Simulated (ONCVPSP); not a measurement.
## What one change does to a pseudopotential (Ra (Z = 88), ONCV)

Ra (Z = 88), optimised norm-conserving Vanderbilt (ONCV), made with ONCVPSP 4.0.1 (PBE, scalar-relativistic). Core [Xe] 4f14 5d10 6s2, reference 6p6 7s1 7p1. Waves: 7s: rc 4.00 bohr, ncon 4, nbas 7, qcut 1.4 1/bohr, 2 projectors, debl 3.4 Ha; 6p+7p: rc 3.10 bohr, ncon 5, nbas 10, qcut 5.4 1/bohr, 2 projectors; d scattering state at 0.05 Ha: rc 3.30 bohr, ncon 4, nbas 7, qcut 2.7 1/bohr, 1 projector. Local part: polynomial inside 1.95 bohr (lpopt 4, dvloc0 6 Ha). Core correction: none.

Change: local potential polynomial inside 2.65 bohr (lpopt 5, dvloc0 4 Ha).

Cutoffs: the cutoffs (Ha) at which the residual kinetic energy of the hardest occupied pseudo-wave falls to 1 and 0.1 mHa per electron; they do not see the model core or the augmentation charge, which bear on the density cutoff. Errors are all-electron minus pseudo energies relative to the spin-unpolarised reference configuration.

**Question.** How do hardness, ghosts and transferability respond?

**Answer.** The potential gets neither clearly harder nor softer (8.3 Ha and 10 Ha → 8.3 Ha and 10 Ha); of the 4 tests that both files solve, the error grows in 0 and shrinks in 1 by more than 15 % and 0.3 meV (median size 3.2 → 2.7 meV); the range in which the d phases agree widens (upper end 1.1 → 4.0); neither file shows a bound ghost.

```tsv
quantity	base	changed
cutoff, loose	8.3 Ha	8.3 Ha
cutoff, tight	10 Ha	10 Ha
bound ghosts	none	none
GHOST(+) flags under 300 eV	s at 88.9 eV	s at 87.6 eV
error for 6p6 7s2 7p0, meV [ΔE -2.34 eV]	+2.1	+2.1
error for 6p6 7s1 7p0, meV [ΔE 3.10 eV]	+0.1	+0.1
error for 6p6 7s0 7p0, meV [ΔE 13.25 eV]	+18	+18
error for 6p6 6d0.5 7s1.5 7p0, meV [ΔE -1.35 eV]	+4.4	+3.3
s: phases at 4.05 bohr within 0.05 rad from the reference energy up to (Ha; the scan ends near 5)	0.4	0.5
p: phases at 3.15 bohr within 0.05 rad from the reference energy up to (Ha; the scan ends near 5)	3.3	3.7
d: phases at 3.35 bohr within 0.05 rad from the reference energy up to (Ha; the scan ends near 5)	1.1	4.0
```

Run times: of two timed runs behind this, the shorter needed 4.1 s of wall time and the longer 4.2 s, on one thread (processor not recorded).
